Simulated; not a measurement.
Z-matrix (Å, degrees):
```
Si
B 1 2.029
C 1 1.879 2 111.8
H 1 1.495 2 105.0 3 -119.8
H 1 1.491 2 113.2 3 124.1
B 2 1.605 1 115.0 3 -130.7
H 2 1.197 1 115.2 3 49.4
H 3 1.092 1 110.6 2 -57.1
H 3 1.092 1 110.9 2 62.9
H 3 1.092 1 110.5 2 -177.4
H 6 1.201 2 122.8 1 -84.9
H 6 1.202 2 120.8 1 88.0
```

Total charge 0; spin multiplicity 1.

Problem. List the PBE/def2-TZVPP orbital energies in eV. (Estimate.)

Solution. The calculation gave: Occupied: -1779.31, -268.77, -176.94, -176.71, -137.07, -93.81, -93.79, -93.79, -17.41, -13.63, -12.16, -10.76, -10.13, -9.94, -8.49, -8.25, -8.03, -7.61, -6.50. Lowest empty: -2.98, -2.42, 0.13, 0.66, 1.15, 1.22, 1.49, 1.74.
